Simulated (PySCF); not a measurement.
Energy of Po- (polonium, charge -1) between two integer charges

The 6p beta orbital of [Xe] 4f14 5d10 6s2 6p5 is emptied in steps (occupation f), with all orbitals relaxed, ending at [Xe] 4f14 5d10 6s2 6p4. Calculation: PySCF 2.14, in def2-TZVPPD with the def2 core potential (60 electrons) (7s6p4d2f, 59 functions); scalar relativity through the core potential. The exact energy is a straight line in f; departures are measured from the line between the end points of the same method.

Question: Among UHF, LDA, PBE, PBE0, r2SCAN, LC-wPBE, BHandHLYP, CAM-B3LYP, HSE06, which shows the largest delocalisation error (convex curve), and which is closest to linear?

Answer: Most convex: LDA (-0.733 eV at f = 0.5); closest to linear: LC-wPBE (0.097 eV).

```tsv
f	UHF (eV)	LDA (eV)	PBE (eV)	PBE0 (eV)	r2SCAN (eV)	LC-wPBE (eV)	BHandHLYP (eV)	CAM-B3LYP (eV)	HSE06 (eV)
1	0.000	0.000	0.000	0.000	0.000	0.000	0.000	0.000	0.000
0.75	0.154	-0.538	-0.512	-0.351	-0.466	0.076	-0.209	-0.162	-0.428
0.5	0.186	-0.733	-0.696	-0.475	-0.620	0.097	-0.289	-0.226	-0.579
0.25	0.128	-0.559	-0.530	-0.361	-0.464	0.071	-0.224	-0.176	-0.438
0	0.000	0.000	0.000	0.000	0.000	0.000	0.000	0.000	0.000
```

| method | E(f=0) − E(f=1) (eV) | −ε at f=1 (eV) | −ε at f=0.5 (eV) |
| --- | --- | --- | --- |
| UHF | 0.914 | 1.832 | 0.844 |
| LDA | 2.223 | -0.576 | 2.169 |
| PBE | 1.959 | -0.710 | 1.911 |
| PBE0 | 1.896 | 0.062 | 1.870 |
| r2SCAN | 1.874 | -0.595 | 1.883 |
| LC-wPBE | 1.806 | 2.239 | 1.793 |
| BHandHLYP | 1.836 | 0.771 | 1.797 |
| CAM-B3LYP | 1.977 | 1.159 | 1.939 |
| HSE06 | 1.947 | -0.294 | 1.919 |

At f = 1 the orbital energy is positive for LDA, PBE, r2SCAN, HSE06: only the finite basis holds the electron.

Run times: 9 timed runs behind this needed 0.99 to 22 s of wall time each (median 10 s), on one thread of Arm Neoverse N1. The hosts were shared, so the times are rough.
